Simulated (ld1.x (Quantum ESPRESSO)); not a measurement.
# Plane-wave convergence, RRKJ potential for Ni (Z = 28)

| Item | Value |
| --- | --- |
| Element | Ni |
| Generator | ld1.x (Quantum ESPRESSO) 7.5 |
| Type | norm-conserving RRKJ (Kleinman–Bylander form) |
| Functional | PBE |
| Relativity | scalar-relativistic |
| Frozen core | [Ne] |
| Valence charge | 18 |
| Reference configuration | 3s2 3p6 3d8 4s1.75 4p0.25 |
| Partial waves | 3s (bound): rc 0.90 bohr; 3p (bound): rc 0.80 bohr; 3d (bound): rc 1.30 bohr |
| Local potential | all-electron potential smoothed inside 0.75 bohr (lloc = -2) |
| Core correction | none |
| rho0 | 0.01 |

Occupied shells without a wave of their own: 4p, 4s. They enter only through the test configuration that unscreens the potential.

The pseudo-atom Hamiltonian at the reference potential is diagonalised in spherical Bessel functions j_l(qr) that vanish at 20 bohr, with q² up to the cutoff. All-electron valence levels (Ry): 3s -8.2023, 4s -0.4403, 3p -5.2867, 4p -0.1092, 3d -0.6911.

Task: How do the lowest levels (Ry) of each channel move with the cutoff, and are there ghosts?

Result:

```
cutoff (Ry)     s #1     s #2     p #1     p #2    p #3     d #1  Σ f·Δε (mRy)
          8  -6.1050  -0.2873  -1.4763  -0.0215  0.0682   0.0454       33243.4
         15  -6.6118  -0.3417  -2.9597  -0.0511  0.0496   0.0451       23224.2
         25  -6.6593  -0.3465  -4.2308  -0.0790  0.0395   0.0445       15482.6
         35  -6.9180  -0.3583  -4.8693  -0.0960  0.0351   0.0428       11096.0
         50  -7.4570  -0.3900  -5.1507  -0.1052  0.0331  -0.1533        6703.1
         70  -7.8954  -0.4194  -5.1940  -0.1070  0.0327  -0.5802        2099.1
        100  -8.1470  -0.4381  -5.2103  -0.1074  0.0327  -0.6894         591.5
        140  -8.2007  -0.4427  -5.2552  -0.1085  0.0324  -0.6909         194.9
        180  -8.2020  -0.4429  -5.2797  -0.1092  0.0323  -0.6910          43.4
        260  -8.2023  -0.4429  -5.2864  -0.1094  0.0323  -0.6911           2.0
        400  -8.2024  -0.4429  -5.2867  -0.1094  0.0323  -0.6911           0.0
```

Result: no extra level below or beside the all-electron valence levels (s, p, d tested); 10 mRy is reached at 230 Ry and 1 mRy at over 300 Ry.

Time and hardware: the calculation behind this needed 2.7 s on one thread (processor not recorded).
